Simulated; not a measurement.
The same path of C$_{2}$H$_{6}$O$_{3}$Si (12 atoms, charge 0, multiplicity 1) was run twice with different band settings. The coordinate that changes most is the dihedral C2–O3–Si4–H9.

Method: RKS B3LYP/STO-3G.

Relaxed end points:

```xyz
12
Properties=species:S:1:pos:R:3
O 0.179 -0.460 2.143
C 1.179 -1.038 1.649
O 1.292 -1.339 0.288
Si -0.157 -0.835 -0.563
C -0.392 1.050 -0.509
O -1.318 1.412 -1.603
H 2.095 -1.383 2.199
H 0.114 -1.261 -1.916
H -1.316 -1.534 -0.050
H 0.594 1.554 -0.622
H -0.786 1.349 0.486
H -1.408 2.428 -1.468
```

```xyz
12
Properties=species:S:1:pos:R:3
O 0.491 -2.806 0.882
C 1.213 -1.886 1.342
O 1.047 -0.546 0.979
Si -0.278 -0.422 -0.167
C -0.331 1.440 -0.521
O -1.408 1.687 -1.503
H 2.057 -1.992 2.074
H 0.009 -1.158 -1.379
H -1.524 -0.858 0.427
H 0.658 1.778 -0.904
H -0.504 1.999 0.426
H -1.352 2.707 -1.621
```

Common settings: movable images 7; climbing image yes; spring 5.0 eV/Å²; optimiser quadratic models (default); start path IDPP; force threshold 0.05 eV/Å; end points relaxed.

| run | iteration limit |
| --- | --- |
| 1 | 60 |
| 2 | 10 |

Task: What does each run give, and how far can it be trusted?

Result: Run 1: converged after 8 iterations, highest image 0.124 eV above the first end. A vibrational analysis at the climbing image gives one clearly imaginary mode, 63i cm⁻¹: a first-order saddle point.
Run 2: converged after 8 iterations, highest image 0.124 eV above the first end. Another band between the same ends (7 images) ends at a top of the same energy, where a vibrational analysis finds 1 clearly imaginary mode.
Limits of this set-up: minimal basis.

Wall time of the runs: B3LYP/STO-3G relaxation (2 runs, 12 atoms), 30 to 37 s each; B3LYP/STO-3G vibrational analysis, 1.7 min; B3LYP/STO-3G path search (2 runs, 12 atoms), 2 to 2.2 min each. They ran on one thread of Intel Xeon Platinum 8488C (Sapphire Rapids). The times give a sense of scale, and aren't a controlled comparison. The hosts were shared with other jobs. The program was a development build.
